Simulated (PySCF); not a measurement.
Input for PySCF:
```python
from pyscf import gto, scf

mol = gto.M(
    atom='''
C     1.55017480    2.52376653    0.43186327
B     0.74441431    1.20639358    0.21146577
O    -0.63297883    1.19769932    0.08470926
B    -1.40764061    0.15281059   -0.10721144
C    -2.96598204    0.14797066   -0.23653381
O    -0.69256398   -1.12749516   -0.19046388
B     0.76911319   -1.19419293   -0.06915601
C     1.46627084   -2.58911906   -0.18322750
O     1.35348684   -0.03089726    0.11833668
H     1.62532102    3.08286401   -0.50051865
H     2.56270630    2.34106553    0.77664846
H     1.05399689    3.19003835    1.13286680
H    -3.43049075    0.35078071    0.72812695
H    -3.30896210    0.94805819   -0.88868509
H    -3.38149943   -0.78580665   -0.60502846
H    -1.19421256   -1.94211873   -0.32808476
H     0.78690927   -3.43516332   -0.12737374
H     2.22242057   -2.71480915    0.58851612
H     2.00804252   -2.67012884   -1.12522737
''',
    basis='6-31g',
    charge=1,
    verbose=4,
)

mf = scf.RHF(mol)
mf = mf.density_fit(auxbasis='def2-universal-jkfit')
mf.kernel()
```

Estimate the number of basis functions that PySCF with DF-HF/6-31G returns for this input.

101

Give the nuclear repulsion energy at the level DF-HF/6-31G.

426.7401 Eh

Predict the HOMO energy from DF-HF/6-31G.

-17.72 eV

Give the Mulliken (on the basis functions themselves) charges in atom order at the level DF-HF/6-31G.

C1 -0.76, B2 1.06, O3 -0.76, B4 1.11, C5 -0.79, O6 -0.96, B7 1.11, C8 -0.79, O9 -0.76, H10 0.21, H11 0.21, H12 0.21, H13 0.24, H14 0.25, H15 0.18, H16 0.55, H17 0.18, H18 0.25, H19 0.24

What is the computed total energy (DF-HF/6-31G)?

-417.990095 Ha

What HOMO-LUMO gap does DF-HF/6-31G give?

16.65 eV
